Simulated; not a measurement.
Results of a calculation; reference values are marked as such.
Species: Os4+. Configuration: [Kr] 4d10 4f14 5s1.5 5p6 5d4 6p0.5 (fractional occupations, a model configuration). Level of theory: Dirac Kohn-Sham, BP86, spin-unpolarised, spherical densities, finite nucleus; open shells fill j = l - 1/2 first; Fermi nuclear charge, rms radius 5.4126 fm (a radial shooting solver on a logarithmic mesh with Libxc functionals).

Radial electron density D(r) = 4 pi r^2 rho(r):

| r (bohr) | D(r) (e/bohr) |
|---|---|
| 0.002188 | 27.30 |
| 0.002966 | 40.24 |
| 0.004019 | 56.86 |
| 0.005404 | 75.46 |
| 0.007324 | 93.84 |
| 0.009847 | 106.1 |
| 0.01334 | 108.2 |
| 0.01794 | 101.2 |
| 0.02432 | 96.28 |
| 0.03295 | 108.4 |
| 0.04431 | 132.0 |
| 0.06005 | 138.1 |
| 0.08073 | 117.0 |
| 0.1094 | 111.7 |
| 0.1483 | 129.1 |
| 0.1994 | 104.9 |
| 0.2702 | 68.85 |
| 0.3633 | 78.94 |
| 0.4923 | 69.47 |
| 0.6672 | 35.32 |
| 0.8971 | 19.97 |
| 1.216 | 12.50 |
| 1.635 | 5.348 |
| 2.215 | 1.531 |
| 2.978 | 0.3748 |
| 4.036 | 0.05597 |
| 5.471 | 0.003044 |

D(r) has 4 maxima, at r = 0.0121, 0.0546, 0.152, 0.400 bohr, and minima at 0.0236, 0.0978, 0.283 bohr, inside which lie 2.02, 11.07, 30.00 electrons.

Time and hardware: the run behind this took 0.12 s of wall time on one thread (processor not recorded).
